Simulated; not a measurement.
Reaction (substitution at a C–S bond): `CS[CH2][ZnH]` + HCl → `Cl[CH2][ZnH]` + CH₃SH

Gas-phase electronic energies from the program, PBE0-D4/def2-TZVP geometries. CBS: MP2 limit from def2 TZ/QZ plus the TZ coupled-cluster correction, frozen cores. This one scheme is used for every species. Functionals use def2-TZVPP. Scalar relativity is left out up to krypton. One conformer a species, not always the lowest.

| level | ΔE (kcal/mol) |
| --- | --- |
| BLYP-D4 | 5.3 |
| BLYP | 3.0 |

Q: What does CCSD(T)/CBS give? (Estimate.)

A: The calculation gave: +6.1 kcal/mol. The listed levels differ from it by -0.8, -3.1 kcal/mol.

Largest T1 diagnostic among the species: 0.014.

Leaving LDA and LC-ωPBE aside and taking each functional with its dispersion term where it has one, the values, not all of them listed here, spread over 1.8 kcal/mol, from B2PLYP to revPBE-D4. LDA lies +2.5 kcal/mol from PBE without D4. The D4 term adds +1.8 kcal/mol with B3LYP and +1.0 kcal/mol with PBE0; it sums over pairs of atoms, weighted by their polarisabilities, and B3LYP, whose exchange is more repulsive, gets the larger term.

B3LYP here is the variant with VWN-RPA as its local correlation; programs differ in this.

Wall times of runs on species here (2 to 10 atoms): BLYP-D4/def2-TZVPP single point (4 runs), 0.2 to 1.9 s each; PBE0-D4/def2-TZVP vibrational analysis (4 runs), 1.5 to 92 s each. They ran on 2 to 4 threads of Arm Neoverse V2 or Intel Xeon 6975P-C (where recorded). Some hosts were shared, and the program was a development build.
